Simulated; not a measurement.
Molecule: CH3BFO, net charge 0, doublet state. It need not be the lowest isomer of its formula. 
Structure (B3LYP-D3(BJ)/def2-TZVP minimum search):
```
C
H 1 1.0884
H 1 1.0884 2 109.56
H 1 1.0893 2 110.04 3 121.11
O 1 1.4425 2 107.97 3 -117.35
B 5 1.3282 1 123.80 2 -120.81
F 6 1.3299 5 124.58 1 0.00
```
Charge 0, spin multiplicity 2.

Atomisation energy built up term by term with the program (kcal/mol; UHF references for open shells; valence terms freeze the core; atomic spin-orbit terms are left out). CBS marks a two-point X^-3 extrapolation of the correlation energy; Hartree-Fock from the larger set.

```csv
term,basis,kcal/mol
Hartree-Fock,cc-pVQZ,498.15
CCSD correlation,"CBS(cc-pVTZ,cc-pVQZ)",155.94
(T),"CBS(cc-pVTZ,cc-pVQZ)",11.55
core correlation,cc-pwCVTZ,2.63
scalar relativity (X2C),cc-pVTZ-DK against cc-pVTZ,-0.72
sum: De,,667.5
```

(T) makes 1.7 % of the CCSD(T) atomisation energy; under 5 % is typical of single-reference molecules.
